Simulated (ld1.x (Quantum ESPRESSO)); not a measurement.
# Before and after: RRKJ potential for curium (Cm)

```
Element                 : curium
Generator               : ld1.x (Quantum ESPRESSO) 7.5
Type                    : norm-conserving RRKJ (Kleinman–Bylander form)
Functional              : LDA (PZ)
Relativity              : scalar-relativistic
Frozen core             : [Xe] 4f14 5d10 6s2
Valence charge          : 16
Reference configuration : 5f7 6p6 6d1 7s0 7p0 (charge +2)
Partial waves           : 6p (bound): rc 2.40 bohr; 6d (bound): rc 2.70 bohr; 5f (bound): rc 1.25 bohr; 7s (bound, empty): rc 2.25 bohr
Local potential         : the s channel
Core correction         : a·sin(br)/r model core inside 0.75 bohr
rho0                    : 0.005
```

Change: core correction a·sin(br)/r model core inside 1.38 bohr.

Cutoffs: the cutoffs (Ry, on a coarse ladder) from which the occupation-weighted sum of valence levels, in a spherical-Bessel basis at the reference potential, stays within 10 and 1 mRy of its value at 400 Ry; they do not see the model core or the augmentation charge, which bear on the density cutoff. Errors are all-electron minus pseudo energies relative to the spin-unpolarised reference configuration.

**Question.** What does the change do?

**Answer.** The potential gets neither clearly harder nor softer (120 Ry and 140 Ry → 120 Ry and 140 Ry); both files keep a bound ghost (s); of the 9 tests that both files solve, the error grows in 2 and shrinks in 0 by more than 15 % and 0.3 meV (median size 119.9 → 119.7 meV). A wider model core is smoother and lowers the density cutoff, which this test does not measure.

| quantity | base | changed |
| --- | --- | --- |
| cutoff, loose | 120 Ry | 120 Ry |
| cutoff, tight | 140 Ry | 140 Ry |
| bound ghosts | s (extra level of the local part) | s (extra level of the local part) |
| error for 5f7 6p6 6d1 7s2 7p0, meV [ΔE -20.53 eV] | +57 | +58 |
| error for 5f7 6p6 6d1 7s1 7p0, meV [ΔE -13.15 eV] | +17 | +17 |
| error for 5f7 6p6 6d0 7s0 7p0, meV [ΔE 18.99 eV] | -25 | -24 |
| error for 5f7 6p6 6d1 7s1.5 7p0, meV [ΔE -17.53 eV] | +35 | +36 |
| error for 5f7 6p6 6d1 7s1 7p1, meV [ΔE -16.87 eV] | -120 | -120 |
| error for 5f7 6p5 6d1 7s2 7p0, meV [ΔE 10.26 eV] | -131 | -120 |
| error for 5f8 6p6 6d0 7s1 7p0, meV [ΔE -17.21 eV] | -325 | -305 |
| error for 5f7 6p6 6d1 7s0 7p0 (spin-polarised), meV [ΔE -7.01 eV] | +335 | +3672 |
| error for 5f7 6p6 6d1 7s2 7p0 (spin-polarised), meV [ΔE -27.28 eV] | +407 | +3737 |
| s: phases at 2.94 bohr within 0.05 rad from the reference energy up to (Ry; the scan ends near 5) | -1.0 | -1.0 |
| p: phases at 2.94 bohr within 0.05 rad from the reference energy up to (Ry; the scan ends near 5) | -1.0 | -1.0 |
| d: phases at 2.94 bohr within 0.05 rad from the reference energy up to (Ry; the scan ends near 5) | 1.3 | 1.3 |
| f: phases at 2.94 bohr within 0.05 rad from the reference energy up to (Ry; the scan ends near 5) | -0.7 | -0.7 |

 A true bound ghost makes a file unfit for plane-wave use even where its test errors are small: the radial tests pick states by their node count and pass the ghost by.

Of two timed runs behind this, the shorter needed 3.9 s of wall time and the longer 5.9 s, on one thread (processor not recorded).
